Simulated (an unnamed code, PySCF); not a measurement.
Ga(H)2(F)(MeCN) (C2H5FGaN), SMILES CC#N.[F][GaH2] (of its parts, which are bonded in the computed structure), neutral, multiplicity 1.

The structure is a stationary point at ωB97X-D3(BJ)/def2-SVP. The structure was generated by enumeration; whether it is a known compound was not checked.

Vertical ionisation energy (IE) and electron affinity (EA) in eV. Rows of orbital energies are one-electron estimates. Where ΔSCF, EOM or ADC give a negative EA the extra electron is unbound and the value depends on the basis.

```json
[
 {"level": "−ε(HOMO), −ε(LUMO), r2SCAN/def2-TZVP (PySCF)", "IE": "6.52", "EA": "1.53"},
 {"level": "−ε(HOMO), −ε(LUMO), PBE/def2-TZVP (PySCF)", "IE": "___", "EA": "___"},
 {"level": "ΔSCF, CAM-B3LYP/def2-SVPD (unnamed code), final states of multiplicity 2 and 2", "IE": "10.11", "EA": "-0.91"},
 {"level": "ΔSCF, PBE/def2-SVPD (unnamed code), final states of multiplicity 2 and 2", "IE": "9.52", "EA": "-0.72"}
]
```

Fill in the missing entries. (An estimate is asked for; the answer gives what the named calculation found.)


- −ε(HOMO), −ε(LUMO), PBE/def2-TZVP (PySCF), IE: 6.18
- −ε(HOMO), −ε(LUMO), PBE/def2-TZVP (PySCF), EA: 1.78

What vertical singlet–triplet gap does ΔSCF give with CAM-B3LYP/def2-SVPD (unnamed code) and with PBE/def2-SVPD (unnamed code)? (Estimate from the structure and the level; the computed values follow.)

6.60 and 5.63 eV (triplet above singlet where positive).
